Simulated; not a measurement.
All-electron atom: Es17+ in [Hg] 5f2 (the NIST ground configuration). All-electron calculation, scalar-relativistic Kohn-Sham, exchange-only LDA, spin-polarised, spherical densities, point nucleus; open shells are filled with parallel spins first (spin-orbit coupling, left out, can overturn this in heavy ions). Program: a radial shooting solver on a logarithmic mesh with Libxc functionals.

Radial electron density D(r) = 4 pi r^2 rho(r):

| r (bohr) | D(r) (e/bohr) | spin D(r) |
|---|---|---|
| 0.001787 | 63.33 | -0.000137 |
| 0.002048 | 72.45 | -0.000156 |
| 0.002346 | 82.24 | -0.000176 |
| 0.002709 | 93.14 | -0.000198 |
| 0.003104 | 103.7 | -0.000221 |
| 0.003585 | 114.7 | -0.000246 |
| 0.004107 | 124.5 | -0.000271 |
| 0.004705 | 133.1 | -0.000300 |
| 0.005434 | 140.4 | -0.000338 |
| 0.006225 | 145.0 | -0.000384 |
| 0.00719 | 146.9 | -0.000454 |
| 0.008237 | 145.8 | -0.000551 |
| 0.009437 | 142.3 | -0.000693 |
| 0.0109 | 136.8 | -0.000911 |
| 0.01249 | 131.4 | -0.00120 |
| 0.01442 | 127.6 | -0.00161 |
| 0.01652 | 128.0 | -0.00209 |
| 0.01893 | 133.7 | -0.00264 |
| 0.02186 | 146.2 | -0.00324 |
| 0.02504 | 162.4 | -0.00371 |
| 0.02892 | 180.7 | -0.00397 |
| 0.03314 | 194.1 | -0.00383 |
| 0.03796 | 199.2 | -0.00313 |
| 0.04384 | 193.5 | -0.00146 |
| 0.05023 | 180.0 | 0.00172 |
| 0.05755 | 165.5 | 0.00819 |
| 0.06646 | 158.1 | 0.0227 |
| 0.07614 | 163.6 | 0.0508 |
| 0.08794 | 179.4 | 0.107 |
| 0.1007 | 192.3 | 0.199 |
| 0.1154 | 191.2 | 0.336 |
| 0.1333 | 170.8 | 0.528 |
| 0.1527 | 143.5 | 0.728 |
| 0.1764 | 124.7 | 0.904 |
| 0.2021 | 125.9 | 0.969 |
| 0.2315 | 138.2 | 0.876 |
| 0.2674 | 143.5 | 0.603 |
| 0.3063 | 129.1 | 0.264 |
| 0.3538 | 98.25 | 0.00772 |
| 0.4053 | 70.14 | 0.0690 |
| 0.4643 | 54.01 | 0.546 |
| 0.5363 | 48.64 | 1.43 |
| 0.6144 | 46.03 | 2.35 |
| 0.7096 | 39.29 | 3.00 |
| 0.8129 | 29.39 | 3.04 |
| 0.9314 | 19.27 | 2.54 |
| 1.076 | 10.80 | 1.71 |
| 1.232 | 5.476 | 0.946 |
| 1.423 | 2.219 | 0.394 |
| 1.63 | 0.7489 | 0.132 |
| 1.868 | 0.1896 | 0.0327 |
| 2.157 | 0.03035 | 0.00519 |
| 2.472 | 0.003547 | 0.000615 |
| 2.854 | 0.0002197 | 0.0000399 |

D(r) has 4 maxima, at r = 0.00731, 0.0380, 0.107, 0.259 bohr, and minima at 0.0153, 0.0670, 0.187 bohr, inside which lie 1.81, 10.73, 30.13 electrons.

The run behind this took 0.38 s (wall time) on one thread (processor not recorded).
